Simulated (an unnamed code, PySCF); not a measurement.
Energy difference R1 → P1, each structure at its B3LYP-D3(BJ)/def2-TZVP stationary point, reached from a drawn start; harmonic modes at that level show minima.
R1, BClH6OSi (SMILES BO.[SiH3]Cl) (charge 0, multiplicity 1):
```xyz
10

Si    -0.61413     0.28850     1.80661
Cl     1.36551    -0.32446     1.60168
H     -1.44449    -0.56915     0.94317
H     -0.69906     1.70252     1.40336
H     -0.97516     0.11808     3.22634
O      1.05196    -1.01847    -1.65643
B      0.23904    -0.02964    -2.07279
H      1.30306    -0.94904    -0.72427
H     -0.11513     0.83057    -1.31516
H     -0.11160    -0.04890    -3.21250
```
P1, BClH6OSi (SMILES BCl.O[SiH3]) (charge 0, multiplicity 1):
```
atom    x (Å)    y (Å)    z (Å)
----  -------  -------  -------
Cl    -1.0167  -1.4093   1.2282
B     -1.3890  -0.6033  -0.3668
H     -1.4996  -1.3424  -1.2903
H     -2.0105   0.4059  -0.2895
Si     1.1601   0.4418  -0.2045
O      0.8663   1.1905   1.2094
H      1.7252   1.4385  -1.1287
H     -0.1396  -0.0008  -0.8986
H      1.9386  -0.8051  -0.1211
H      0.3653   0.6842   1.8618
```

P less R. No zero-point or thermal terms. One arrangement of each flexible species, with no search for the lowest. No counterpoise correction.

Frozen-core correlation throughout. CBS: X⁻³ extrapolation of the correlation energy, Hartree–Fock from the larger set.

Programs: unnamed code (Gaussian basis) for Hartree–Fock, density functionals and correlated methods; PySCF for the D3/D4 terms. Each number belongs to the level named beside it.

Problem. Give the reaction energy at the level B2PLYP-D3(BJ)/def2-TZVPPD.

Solution. 12.4 kcal/mol

Problem. What is the computed reaction energy (wB97M-V/def2-TZVPPD)?

Solution. 12.2 kcal/mol

Problem. Predict the reaction energy from MP2/CBS(aug-cc-pV(T+d)Z, aug-cc-pV(Q+d)Z).

Solution. 11.1 kcal/mol

The unnamed code is a first-principles code.
